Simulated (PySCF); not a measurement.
Species: C₄H₆BrFO.
SMILES: `FC1(CBr)COC1`

Torsions of this conformer, `[F:1][C:2]1([CH2:3][Br:4])[CH2:5][O:6][CH2:7]1`: F1–C2–C3–Br4 180°.

The closed-shell ground state was solved at several levels (PySCF, density fitting, gas phase). The structure is a single GFN2-xTB conformer in the gas phase; no vibrational or solvent corrections. The calculation is non-relativistic and has no spin–orbit coupling, an omission that weighs most on bromine.

```csv
level,basis functions,HOMO (eV),LUMO (eV),gap (eV),dipole (D)
PBE0/pcSseg-1,173,-7.60,-0.27,7.33,1.61
B3LYP/pcJ-1 (pcSseg-1 on Br),263,-7.33,-0.48,6.85,1.60
```

Task: Estimate the row for CAM-B3LYP/def2-SVPD, a basis of 215 functions; the other rows only guide the guess.

Result: HOMO -9.24 eV, LUMO 0.39 eV, gap 9.63 eV, dipole 1.48 D.

Task: Over all these levels, which gives the widest orbital gap and which the narrowest?

Result: CAM-B3LYP/def2-SVPD (range-separated hybrid) has the widest, 9.63 eV, and B3LYP/pcJ-1 (pcSseg-1 on Br) (global hybrid, 20 % exact exchange) the narrowest, 6.85 eV. Functional and basis both differ between the two, so the spread mixes both effects.

Task: How far do the dipole and the HOMO energy spread over the levels?

Result: The dipole runs from 1.48 to 1.61 D (mean 1.56 D) and the HOMO from -9.24 to -7.33 eV.

Timing: 3 timed runs behind this (inputs of 13 atoms) took 47 s to 2.1 min of wall time each, on one thread of Arm Neoverse N1. Among them: PBE0/pcSseg-1 NMR shielding, 47 s; TDDFT CAM-B3LYP/def2-SVPD, 95 s. This isn't a like-for-like benchmark. The hosts were shared with other jobs, which can slow a run.
